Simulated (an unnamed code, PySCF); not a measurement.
Sn(H)2(Cl)(OMe) (CH5ClOSn), SMILES C[O][SnH2][Cl]. Atoms are numbered in the order given.

```xyz
9

Sn     0.3804    -0.2244     0.4465
Cl     0.6957     1.1079    -1.4705
O     -1.3525    -1.1388     0.2004
C     -2.5265    -0.4129    -0.0361
H      1.5407    -1.4659     0.4629
H      0.2916     0.8499     1.7729
H     -2.7883     0.2694     0.7974
H     -3.3594    -1.1264    -0.1505
H     -2.4746     0.1916    -0.9613
```
Charge 0, spin multiplicity 1.

Geometry: PBE0-D3(BJ)/def2-SVP. The def2 effective core potentials stand for the cores of Sn; spin–orbit coupling is left out. One conformer was computed; it need not be the lowest.

Two levels are set side by side: PBE-D3(BJ)/def2-SVP (unnamed code) and PBE0-D3(BJ)/def2-SVP (unnamed code). Each level has its own optimised geometry; the coordinates shown are those of the second. Frequencies come from the Hessian of PySCF at each geometry. Differences are taken from unrounded values.

```
quantity                            PBE0-D3(BJ)
----------------------------------  -----------
mean bond length (Å)                      1.557
bond Sn1–Cl2 (Å)                          2.356
bond Sn1–O3 (Å)                           1.975
bond O3–C4 (Å)                            1.400
bond Sn1–H5 (Å)                           1.699
bond Sn1–H6 (Å)                           1.709
bond C4–H7 (Å)                            1.108
bond C4–H8 (Å)                            1.103
bond C4–H9 (Å)                            1.106
highest harmonic wavenumber (cm⁻¹)         3113
mean harmonic wavenumber (cm⁻¹)            1182
zero-point energy (kcal/mol)              35.47
```

**Question.** What does PBE-D3(BJ) give, and how far is it from PBE0-D3(BJ)? (Estimate from the structure and the level; the computed values follow.)

**Answer.** 
```tsv
quantity	PBE-D3(BJ)	PBE-D3(BJ) minus PBE0-D3(BJ)
mean bond length (Å)	1.573	0.016
bond Sn1–Cl2 (Å)	2.378	0.023
bond Sn1–O3 (Å)	2.003	0.028
bond O3–C4 (Å)	1.415	0.015
bond Sn1–H5 (Å)	1.717	0.017
bond Sn1–H6 (Å)	1.728	0.019
bond C4–H7 (Å)	1.118	0.009
bond C4–H8 (Å)	1.112	0.009
bond C4–H9 (Å)	1.115	0.009
highest harmonic wavenumber (cm⁻¹)	3015	-99
mean harmonic wavenumber (cm⁻¹)	1134	-48
zero-point energy (kcal/mol)	34.05	-1.43
```

Exact exchange shortens and stiffens bonds; PBE has none. Differences between two approximate levels are no errors against the true value.
